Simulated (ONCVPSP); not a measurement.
vanadium: what ONCVPSP 4.0.1 does with a changed input

Command:

```bash
oncvpsp.x < V.dat > V.out
```

Input:

```
# ATOM AND REFERENCE CONFIGURATION
# atsym  z   nc   nv     iexc    psfile
  V 23.00    5    2  -001012      upf
#
#   n    l    f
    1    0    2.00
    2    0    2.00
    2    1    6.00
    3    0    2.00
    3    1    6.00
    3    2    4.00
    4    0    2.50
#
# PSEUDOPOTENTIAL AND OPTIMIZATION
# lmax
    2
#
#   l,   rc,      ep,       ncon, nbas, qcut
    0    2.40    0.00    5    8    3.00
    1    1.85    0.27    3    7    3.90
    2    1.20    0.00    3    8    7.20
#
# LOCAL POTENTIAL
# lloc, lpopt,  rc(5),   dvloc0
    4    5    1.15    6.00
#
# VANDERBILT-KLEINMAN-BYLANDER PROJECTORs
# l, nproj, debl
    0    2    2.80
    1    2    2.00
    2    2    3.20
#
# MODEL CORE CHARGE
# icmod, fcfact, rcfact
    3    5.00    1.50
#
# LOG DERIVATIVE ANALYSIS
# epsh1, epsh2, depsh
   -2.00    5.00    0.02
#
# OUTPUT GRID
# rlmax, drl
    6.00    0.01
#
# TEST CONFIGURATIONS
# ncnf
    4
# nvcnf
#   n    l    f
    2
    3    2    3.00
    4    0    2.00
#
    2
    3    2    3.00
    4    0    1.00
#
    2
    3    2    3.00
    4    0    0.00
#
    3
    3    2    3.00
    4    0    0.00
    4    1    2.00
#
```

This is an input that runs to its end, with one change: occupation of the last valence shell set to 2.50. The unchanged file is no sound one. Note: ghosts flagged at negative energy: p at -34.6 eV; GHOST(+) flagged for s at 58.1 eV. A true bound ghost makes a file unfit for plane-wave use.

Task: How does the run end?

Result: The program refuses the input: "test_data: reference configuration is negative ion".

```
ONCVPSP  (Optimized Norm-Conservinng Vanderbilt PSeudopotential)
scalar-relativistic version 4.0.1

test_data: reference configuration is negative ion
ERROR: test_data found   1 ERROR; stopping
```
